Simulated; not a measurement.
The first iterations of a band of H2 + H2O2Zn (7 atoms, charge 0, multiplicity 1).

Method: RKS B3LYP-D4/def2-SVP.

```
movable images  : 5
climbing image  : yes
spring          : 5.0 eV/Å²
optimiser       : quadratic models (default)
start path      : through a guess of the saddle point
force threshold : 0.05 eV/Å
iteration limit : 60
end points      : relaxed
```

Initial state:

```xyz
7
Properties=species:S:1:pos:R:3
Zn -0.510 -0.011 -0.167
O -0.268 0.321 1.567
H -0.507 -0.414 2.147
O -0.830 -0.197 -1.900
H -0.054 -0.456 -2.416
H 2.615 -0.813 1.818
H 1.932 -0.471 1.779
```

Final state:

```xyz
7
Properties=species:S:1:pos:R:3
Zn 1.347 -0.290 0.021
O -0.057 0.042 1.702
H -0.696 -0.044 0.948
O -0.332 -0.402 -0.716
H -0.499 -0.334 -1.661
H 2.862 -0.318 0.235
H -0.247 -0.694 2.299
```

| iteration | highest image above the first end (eV) | largest band force component (eV/Å) |
| --- | --- | --- |
| 1 | 6.336 | 34.972 |
| 2 | 1.004 | 3.888 |
| 3 | 1.082 | 1.845 |
| 4 | 0.996 | 1.506 |
| 5 | 0.558 | 1.761 |
| 6 | 0.422 | 0.548 |

Problem. Does the band converge within its limit, and where does its top end?

Solution. The forces met the threshold. It ended after 19 iterations with the highest image 0.852 eV above the first end. A vibrational analysis at the climbing image gives one clearly imaginary mode, 1172i cm⁻¹: a first-order saddle point. The orbitals stay closed-shell, which can raise the energy where a bond breaks towards radicals; this wasn't checked here.

The run took 4.1 min on 1 thread of Arm Neoverse V2 (shared host), peak memory 0.15 GiB.
